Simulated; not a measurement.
The input (input.yaml):

```yaml
crystal:
  periodic: [false, false, false]
  atoms:
    - { symbol: B, position_ang: [-0.137958, 0.346505, 0.203692] }
    - { symbol: "N", position_ang: [-0.111971, 0.00761, 1.574246] }
    - { symbol: H, position_ang: [-0.950677, -0.166215, 2.093307] }
    - { symbol: H, position_ang: [0.67143, 0.228344, 2.156591] }
    - { symbol: H, position_ang: [0.8987, 0.712424, -0.285637] }
    - { symbol: C, position_ang: [-1.451897, 0.231206, -0.665367] }
    - { symbol: H, position_ang: [-2.323672, -0.12934, -0.113619] }
    - { symbol: H, position_ang: [-1.698159, 1.20974, -1.091424] }
    - { symbol: H, position_ang: [-1.283825, -0.437443, -1.515172] }
    - { symbol: F, position_ang: [0.62515, -2.724854, 0.891194] }
    - { symbol: H, position_ang: [0.40368, -1.896779, 1.195189] }
basis:
  gaussian: { orbitals: def2-SVP }
hamiltonian:
  xc: hf
neb:
  order_check: false
  images: 7
  f_tol: 0.03
  max_iterations: 60
  final_atoms:
    - { symbol: B, position_ang: [-0.01024407, -0.56607674, 0.00043116] }
    - { symbol: "N", position_ang: [-0.00440955, -0.25935252, 1.67281554] }
    - { symbol: H, position_ang: [-0.83881228, -0.62982424, 2.10070763] }
    - { symbol: H, position_ang: [0.05319377, 0.72512926, 1.87673334] }
    - { symbol: H, position_ang: [1.04638847, -0.07601318, -0.37255955] }
    - { symbol: C, position_ang: [-1.34804773, 0.09730263, -0.59984652] }
    - { symbol: H, position_ang: [-2.26165801, -0.32458238, -0.16254777] }
    - { symbol: H, position_ang: [-1.3835837, 1.18514764, -0.46943549] }
    - { symbol: H, position_ang: [-1.3972558, -0.09137813, -1.67604108] }
    - { symbol: F, position_ang: [-0.00543836, -1.95865704, -0.0133111] }
    - { symbol: H, position_ang: [0.79066826, -0.7204973, 2.08605385] }
  initial_path:
    images:
      - { positions_ang: [[-0.137958, 0.346505, 0.203692], [-0.111971, 0.00761, 1.574246], [-0.950677, -0.166215, 2.093307], [0.67143, 0.228344, 2.156591], [0.8987, 0.712424, -0.285637], [-1.451897, 0.231206, -0.665367], [-2.323672, -0.12934, -0.113619], [-1.698159, 1.20974, -1.091424], [-1.283825, -0.437443, -1.515172], [0.62515, -2.724854, 0.891194], [0.40368, -1.896779, 1.195189]] }
      - { positions_ang: [[-0.10248146, 0.25758779, 0.15264012], [-0.07766712, -0.00719952, 1.65540713], [-0.92681546, -0.20020489, 2.17831198], [0.73297277, 0.21506497, 2.22347394], [0.93077581, 0.52584956, -0.36615891], [-1.43631667, 0.18835971, -0.69492501], [-2.23808999, -0.31057353, -0.22724635], [-1.76292561, 1.14584539, -0.93150414], [-1.26245914, -0.29620674, -1.6050967], [0.4739322, -2.43302752, 0.78730664], [0.30987566, -1.70429722, 1.2707913]] }
      - { positions_ang: [[-0.06700493, 0.16867057, 0.10158825], [-0.04336323, -0.02200904, 1.73656826], [-0.90295392, -0.23419479, 2.26331695], [0.79451553, 0.20178594, 2.29035688], [0.96285163, 0.33927512, -0.44668081], [-1.42073634, 0.14551343, -0.72448302], [-2.15250798, -0.49180706, -0.34087371], [-1.82769221, 1.08195077, -0.77158429], [-1.24109328, -0.15497047, -1.6950214], [0.3227144, -2.14120103, 0.68341928], [0.21607133, -1.51181544, 1.3463936]] }
      - { positions_ang: [[-0.03152839, 0.07975336, 0.05053637], [-0.00905935, -0.03681855, 1.81772939], [-0.87909238, -0.26818468, 2.34832193], [0.8560583, 0.1885069, 2.35723982], [0.99492744, 0.15270068, -0.52720272], [-1.40515601, 0.10266714, -0.75404103], [-2.06692597, -0.67304059, -0.45450106], [-1.89245882, 1.01805616, -0.61166443], [-1.21972742, -0.01373421, -1.78494609], [0.1714966, -1.84937455, 0.57953192], [0.12226699, -1.31933366, 1.4219959]] }
      - { positions_ang: [[0.00394815, -0.00916386, -0.0005155], [0.02524454, -0.05162807, 1.89889052], [-0.85523084, -0.30217458, 2.43332691], [0.91760106, 0.17522787, 2.42412276], [1.02700325, -0.03387376, -0.60772463], [-1.38957568, 0.05982086, -0.78359904], [-1.98134396, -0.85427412, -0.56812841], [-1.95722542, 0.95416155, -0.45174458], [-1.19836156, 0.12750205, -1.87487079], [0.02027881, -1.55754806, 0.47564456], [0.02846266, -1.12685187, 1.49759819]] }
      - { positions_ang: [[0.00040009, -0.14839208, -0.00027884], [0.01783102, -0.10355918, 1.84237178], [-0.8511262, -0.38408699, 2.35017209], [0.70149924, 0.31270322, 2.28727541], [1.03184956, -0.04440862, -0.54893336], [-1.37919369, 0.0691913, -0.73766091], [-2.05142247, -0.72185119, -0.46673325], [-1.81381499, 1.01190807, -0.45616731], [-1.24808512, 0.07278201, -1.82516336], [0.01384951, -1.65782531, 0.35340565], [0.21901406, -1.02526323, 1.64471211]] }
      - { positions_ang: [[-0.00314796, -0.2876203, -4.217e-05], [0.01041749, -0.1554903, 1.78585303], [-0.84702156, -0.46599941, 2.26701727], [0.48539742, 0.45017856, 2.15042805], [1.03669586, -0.05494347, -0.49014209], [-1.3688117, 0.07856174, -0.69172278], [-2.12150098, -0.58942825, -0.36533809], [-1.67040456, 1.06965459, -0.46059003], [-1.29780868, 0.01806196, -1.77545594], [0.00742022, -1.75810255, 0.23116673], [0.40956546, -0.92367458, 1.79182602]] }
      - { positions_ang: [[-0.00669601, -0.42684852, 0.00019449], [0.00300397, -0.20742141, 1.72933429], [-0.84291692, -0.54791183, 2.18386245], [0.26929559, 0.58765391, 2.0135807], [1.04154216, -0.06547832, -0.43135082], [-1.35842971, 0.08793218, -0.64578465], [-2.1915795, -0.45700531, -0.26394293], [-1.52699413, 1.12740112, -0.46501276], [-1.34753224, -0.03665808, -1.72574851], [0.00099093, -1.8583798, 0.10892782], [0.60011686, -0.82208594, 1.93893993]] }
      - { positions_ang: [[-0.01024407, -0.56607674, 0.00043116], [-0.00440955, -0.25935252, 1.67281554], [-0.83881228, -0.62982424, 2.10070763], [0.05319377, 0.72512926, 1.87673334], [1.04638847, -0.07601318, -0.37255955], [-1.34804773, 0.09730263, -0.59984652], [-2.26165801, -0.32458238, -0.16254777], [-1.3835837, 1.18514764, -0.46943549], [-1.3972558, -0.09137813, -1.67604108], [-0.00543836, -1.95865704, -0.0133111], [0.79066826, -0.7204973, 2.08605385]] }
```

Run as:

```bash
$ dft run input.yaml --threads 1 --pin off --max-ram 2048MiB --backend cpu --events-out ev --progress --plain --runs-dir out
```

Hardware: 1 thread of Arm Neoverse V2, on a shared host.

Q: Roughly how long does this run take, and how much memory?

A: 2.3 min, with a peak of 0.16 GiB, for 15 band iterations.
